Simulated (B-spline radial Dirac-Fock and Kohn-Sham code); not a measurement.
**Run log: U**

ΔSCF core binding energies without Breit or QED terms, calculated with a radial B-spline solver. Keys: rel is the Hamiltonian (dirac, or spin-free x2c and nr, where L3 and M5 stand for the whole 2p and 3d shells), method is hf or an exchange,correlation pair (spin-unpolarised, also for the hole states), nuc the nuclear model, radius_factor scales its radius, rmax is the box in bohr, h the logarithmic mesh step, order the B-spline order, points the quadrature points per cell, c_factor scales the speed of light, and damp, ndamp, maxit and tol steer the iteration. The run stops when the commutator error falls below 10·tol·max(1, Z/10), or the numerical noise floor, and the energy has settled to about 1e-8 Ha; the virial ratio is −V/T.

Input (task.json):

```json
{"items": [{"Z": 92, "q": 0, "cfg": [[1, 0, 2], [2, 0, 2], [2, 1, 6], [3, 0, 2], [3, 1, 6], [3, 2, 10], [4, 0, 2], [4, 1, 6], [4, 2, 10], [4, 3, 14], [5, 0, 2], [5, 1, 6], [5, 2, 10], [5, 3, 3], [6, 0, 2], [6, 1, 6], [6, 2, 1], [7, 0, 2]], "A": 238, "rrms": 5.8571, "do": "settings", "holes": ["K", "L3", "M5"],
  "settings": [{"rel": "dirac", "method": "hf", "nuc": "fermi", "radius_factor": 1.0, "rmax": 45.0, "h": 0.3, "order": 8, "points": 10, "c_factor": 1.0, "maxit": 60, "damp": 0.2, "ndamp": 3, "tol": 1e-08}]}]}
```

Command: `python xray2_run.py task.json out`

Ground-state iterations:

```
iter   energy (Ha)        error
   1   -28046.20021776  3.65e+00
   2   -28050.26008494  2.77e-01
   3   -28051.47863656  1.51e-01
   4   -28051.89717591  1.00e-01
   5   -28051.30524391  1.33e-01
   6   -28052.17226312  2.71e-02
   7   -28052.19305871  9.24e-03
   8   -28052.19694170  2.53e-03
   9   -28052.19721909  8.05e-04
  10   -28052.19725597  8.95e-05
  11   -28052.19725661  4.93e-05
  12   -28052.19725668  4.44e-06
  13   -28052.19725668  5.53e-07
```

The ground state converged in 13 iterations, with total energy -28052.19726 Ha, virial ratio 1.81829 and highest orbital energy -4.99 eV. ΔSCF binding energies: K (1s) 116333.8 eV, L3 (2p3/2) 17230.7 eV, M5 (3d5/2) 3565.2 eV.
